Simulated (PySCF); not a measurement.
Run record: geometry optimisation, `N#Cc1ccc(C=O)cc1` (4-formylbenzonitrile).

Computed with PBE0-D3(BJ)/def2-TZVP geometry optimisation, gas phase (PySCF 2.14.0). Start geometry: GFN2-xTB. A driver script takes a list of jobs; this job's settings line and coordinates (Å) are shown.

Command:
```bash
OMP_NUM_THREADS=2 python probes_run.py task.json out
```

Input:
```
{"job": {"xc": "PBE0", "basis": "def2-TZVP", "d3": "d3bj", "grid": 2, "shake": 0.01, "kind": "geom"}, "charge": 0, "multiplicity": 1}
N      4.112390    -0.002110     0.648910
C      2.954480     0.013150     0.464070
C      1.542070     0.007790     0.236770
C      0.913610     1.220020     0.072030
C     -0.483720     1.196520    -0.149590
C     -1.179180    -0.002840    -0.189130
C     -2.619320    -0.005170    -0.416890
O     -3.284600     0.987800    -0.581130
C     -0.489150    -1.204180     0.002830
C      0.872480    -1.207950     0.208940
H      1.416610     2.146160     0.122890
H     -1.029850     2.120640    -0.267480
H     -3.108650    -1.004830    -0.444200
H     -1.045090    -2.141320    -0.047430
H      1.412590    -2.141070     0.332160
```

Output:
```
step   0  E = -437.47305308  max force = 0.054427
step   1  E = -437.47464422  max force = 0.014403
step   2  E = -437.47596437  max force = 0.008427
step   3  E = -437.47683069  max force = 0.007522
step   4  E = -437.47703183  max force = 0.004314
step   5  E = -437.47696557  max force = 0.004723
step   6  E = -437.47715731  max force = 0.001111
step   7  E = -437.47710487  max force = 0.003084
step   8  E = -437.47718398  max force = 0.000311
step   9  E = -437.47718284  max force = 0.000412
optimisation converged
```

Energies in Eh; «max force» is the largest Cartesian gradient component in Eh/bohr.

**Question.** How much energy does the optimisation release, in eV?

**Answer.** E(step 0) − E(last step) = 0.004130 Eh, which is 0.112 eV.

**Question.** Give the first gradient maximum in eV/Å.

**Answer.** With 1 Eh/bohr = 51.422 eV/Å, 2.799 eV/Å.

Main results: final energy -437.47718 Eh after 9 steps; dipole 2.49 D.

**Question.** Give the final coordinates.

**Answer.** 0.019 Å rms from the input after alignment:
```
atom  x, y, z in Å
N1     4.1058    0.0576    0.6493
C2     2.9686    0.0424    0.4694
C3     1.5592    0.0225    0.2464
C4     0.8687    1.2262    0.0725
C5    -0.4927    1.2041   -0.1427
C6    -1.1731   -0.0111   -0.1862
C7    -2.6328   -0.0442   -0.4165
O8    -3.3163    0.9317   -0.5776
C9    -0.4813   -1.2045   -0.0127
C10    0.8840   -1.1966    0.2039
H11    1.4120    2.1619    0.1088
H12   -1.0552    2.1197   -0.2810
H13   -3.0753   -1.0625   -0.4330
H14   -1.0202   -2.1456   -0.0482
H15    1.4336   -2.1191    0.3405
```

Hardware: 2 threads of an Intel Xeon at 2.50 GHz, shared host with 64 logical CPUs at a one-minute load of 63. Cost: 14 min wall, 29 min CPU, 2.6 GiB resident at most.
Labels such as C1 count atoms from 1, the log's own numbers from 0.
